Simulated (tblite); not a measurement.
Task: Give a GFN2-xTB geometry of `CC/C=P\C1=CC=CC(F)=C1`.

Result: 
```xyz
21
C9H10FP angstrom
C      2.7333   -0.9058    0.7172
C      1.8576   -0.7718   -0.5303
C      1.9425    0.6028   -1.1032
P      0.7726    1.7878   -1.2639
C     -0.6924    0.9899   -0.4857
C     -1.7870    0.6284   -1.2646
C     -2.9077    0.0636   -0.6821
C     -2.9607   -0.1345    0.6872
C     -1.8724    0.2462    1.4517
F     -1.9151    0.0620    2.7893
C     -0.7428    0.8091    0.8922
H      2.3810   -0.2395    1.5013
H      3.7667   -0.6522    0.4903
H      2.7004   -1.9266    1.0913
H      2.2096   -1.4847   -1.2832
H      0.8259   -1.0253   -0.2798
H      2.9213    0.8734   -1.4844
H     -1.7508    0.7854   -2.3333
H     -3.7498   -0.2219   -1.2948
H     -3.8253   -0.5694    1.1627
H      0.0842    1.0999    1.5224
```

Any rigid rotation of these coordinates is as good. Atoms count from 1 in this order. The 2 C–P bonds span 1.673 Å (C3=P4, drawn double) to 1.841 Å (P4–C5, drawn single), a spread of 0.168 Å. Of the pairs four or more bonds apart, C5···H16 is among the closest relative to their van der Waals radii: 2.53 Å, 87 % of the sum of Bondi's values. The 6-membered ring C5–C6–C7–C8–C9–C11 has internal angles of 118.5° to 122.1° (sum 720°, against 720° for a flat polygon); it is planar, 0.00 Å rms from its mean plane, widest ring torsion 2°. The 8 C–C bonds span 1.381 Å (C9–C11, aromatic) to 1.530 Å (C1–C2, drawn single), a spread of 0.149 Å.

Bonds between heavy atoms (Å): C1–C2 1.530, C2–C3 1.492, C3=P4 1.673, P4–C5 1.841, C5–C6 1.391, C6–C7 1.384, C7–C8 1.384, C8–C9 1.383, C9–F10 1.351, C9–C11 1.381, C5–C11 1.391.

Structure optimised with GFN2-xTB, isolated species.

Point group: C1 (no symmetry element, even within 0.4 Å). Its GFN2-xTB frequencies are all real (lowest 20 cm⁻¹). The numbers are those of one conformer (C1–C2–C3–P4 -116°, C3–P4–C5–C6 -112°).

All values are computed, not measured.

Wall time of the runs with 21 atoms in the input: GFN2-xTB harmonic vibrations run, 1.1 s; GFN2-xTB geometry optimisation, 1.1 s. They ran on one thread of Arm Neoverse V1. The times give a sense of scale, and aren't a controlled comparison. The hosts were shared with other jobs.
